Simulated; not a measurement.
Rf3+, configuration [Rn] 5f14 7s1. All-electron calculation, Dirac Kohn-Sham, PBE, spin-unpolarised, spherical densities, point nucleus. Program: a radial shooting solver on a logarithmic mesh with Libxc functionals.

Normalised radial functions P(r) = r R(r) (large component), r in bohr:

r	5f7/2	6d3/2
0.0005625	0.0000	0.0000
0.0007684	0.0000	0.0000
0.00105	0.0000	0.0001
0.001434	0.0000	0.0001
0.001944	0.0000	0.0002
0.002655	0.0000	0.0004
0.003628	0.0000	0.0008
0.004956	0.0000	0.0015
0.006716	0.0001	0.0031
0.009176	0.0002	0.0062
0.01254	0.0006	0.0124
0.01713	0.0019	0.0243
0.0234	0.0055	0.0455
0.03171	0.0150	0.0783
0.04332	0.0391	0.1230
0.05918	0.0936	0.1636
0.08085	0.1994	0.1626
0.1096	0.3601	0.0780
0.1497	0.5393	-0.0920
0.2045	0.5983	-0.2283
0.2794	0.3635	-0.1519
0.3786	-0.1758	0.1331
0.5173	-0.7969	0.3515
0.7067	-1.1107	0.1927
0.9654	-1.0007	-0.2601
1.308	-0.6783	-0.6543
1.787	-0.3519	-0.7796
2.442	-0.1371	-0.6203
3.336	-0.0367	-0.3365
4.521	-0.0061	-0.1175
6.177	-0.0005	-0.0209
8.438	0.0000	-0.0015

5f7/2: eigenvalue -44.089 eV, 1 radial node at r = 0.347 bohr, <r> = 0.950 bohr, 90 % of the charge inside 1.49 bohr. 6d3/2 (empty): eigenvalue -27.670 eV, 3 radial nodes at r = 0.128, 0.333, 0.816 bohr, <r> = 2.07 bohr, 90 % of the charge inside 3.08 bohr.

Timing: the run behind this took 0.32 s on one thread (processor not recorded).
